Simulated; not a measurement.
Reactions of CH$_{4}$AlBrO$_{2}$, SMILES `C[O][Al]([OH])[Br]`.

Calculated with an electronic-structure code (gas phase, PBE0-D4/def2-TZVP geometries, no zero-point term in ΔE). CCSD(T)/CBS is the MP2 limit (def2-TZVPP, def2-QZVPP) plus CCSD(T) − MP2 in def2-TZVPP, frozen cores. This one scheme is used for every species, atoms too. Functionals use def2-TZVPP. No spin–orbit coupling; open shells (•) take unrestricted orbitals. Spin–orbit coupling would lower the free atoms: a little for Al, C, O; clearly for Br. For Br outer-core shells are correlated without core-valence functions, so the limit isn't a true one: a few kJ/mol of doubt a bond, and 10 to 20 or more in all where bonds break to atoms. Scalar relativity is left out up to krypton. One conformer a species, not always the lowest.

| reaction | PBE0-D4 (eV) | PBE-D4 (eV) | B2PLYP (eV) | CCSD(T)/CBS(def2) (eV) |
| --- | --- | --- | --- | --- |
| `C[O][Al]([OH])[Br]` + H₂ → `C[O][AlH][Br]` + H₂O | 1.06 | 1.07 | 1.15 | 1.12 |
| `C[O][Al]([OH])[Br]` → Al• + Br• + C• + 4 H• + 2 O• | 35.06 | 35.80 | 34.95 | 35.58 |
| `C[O][Al]([OH])[Br]` → `[OH][Al][Br]`• + `C[O]`• | 4.76 | 4.69 | 4.95 | 5.19 |
| `C[O][Al]([OH])[Br]` → `C[O][Al][OH]`• + Br• | 4.56 | 4.51 | 4.53 | 4.79 |
| `C[O][Al]([OH])[Br]` + `CCl` → `C[O][Al]([OH])[CH2]Cl` + HBr | 1.69 | 1.61 | 1.73 | 1.72 |
| `C[O][Al]([OH])[Br]` + `[SiH3]B1C[SiH2]1` → `C[O][Al]([OH])[SiH3]` + `BrB1C[SiH2]1` | 0.70 | 0.64 | 0.77 | 0.79 |

Largest T1 diagnostic: 0.019, for `C[O]`•.

Wall-clock times of runs on species here (2 to 12 atoms): PBE-D4/def2-TZVPP single point (13 runs), 0.1 to 3.6 s each on 2 to 4 threads, plus one NVIDIA H100 GPU for one of the runs; PBE0-D4/def2-TZVP vibrational analysis (12 runs), 0.15 s to 2.8 min each on 2 to 4 threads. They ran on various AMD EPYC, Arm Neoverse and Intel Xeon processors (where recorded). Some hosts and some GPUs were shared with other jobs. The program was a development build.
